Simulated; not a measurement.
Reactions of C5H10, SMILES `C/C=C/CC`.

Isolated molecules relaxed with PBE0-D4/def2-TZVP; ΔE leaves out vibrations. CCSD(T)/CBS is the MP2 limit (def2-TZVPP, def2-QZVPP) plus CCSD(T) − MP2 in def2-TZVPP, frozen cores. This one scheme is used for every species, atoms too. Double bonds are as drawn, so ΔE can hold a change between cis and trans. Functionals use def2-TZVPP. B3LYP here is the variant with VWN-RPA as its local correlation; programs differ in this. No spin–orbit coupling; open shells (•) take unrestricted orbitals. Spin–orbit coupling would lower the free atoms: a little for C. Each species was taken in one conformer, which may not be the lowest.

```tsv
reaction	CCSD(T)/CBS(def2) (kJ/mol)
`C/C=C/CC` + `CC(C)C` → `CC/C=C/C(C)(C)C` + CH₄	-16
`C/C=C/CC` → `C[C@H]1C[C@@H]1C`	26
`C/C=C/CC` → `C=CC(C)C`	4
`C/C=C/CC` → `CC1CCC1`	?
`C/C=C/CC` → `C=C(C)CC`	-3
`C/C=C/CC` → `C/C=C/C` + `[CH2]` (triplet)	?
`C/C=C/CC` + HCl → `C/C=C/Cl` + `CC`	?
`C/C=C/CC` → 5 C• + 10 H•	6069
`C/C=C/CC` + `C[SiH]1[CH2][AlH]1` → `C[C@H]1[AlH][Si@@H]1C` + `C/C=C/C`	12
`C/C=C/CC` → `C/C=C\CC`	5
```

Problem. Fill in the missing values. (Estimate.)

Solution. The calculation gave: `C/C=C/CC` → `CC1CCC1`: +25.2 kJ/mol; `C/C=C/CC` → `C/C=C/C` + `[CH2]` (triplet): +435.2 kJ/mol; `C/C=C/CC` + HCl → `C/C=C/Cl` + `CC`: +25.9 kJ/mol.

Largest T1 diagnostic: 0.012, for `C[SiH]1[CH2][AlH]1`.

Wall times of runs on species here: CCSD(T)/def2-TZVPP single point (16 runs), 0.25 s to 20 min each. They ran on 2 to 4 threads of various AMD EPYC, Arm Neoverse and Intel Xeon processors (where recorded), plus one NVIDIA H100 GPU for one of the runs. Some shared hosts and GPUs; development build.
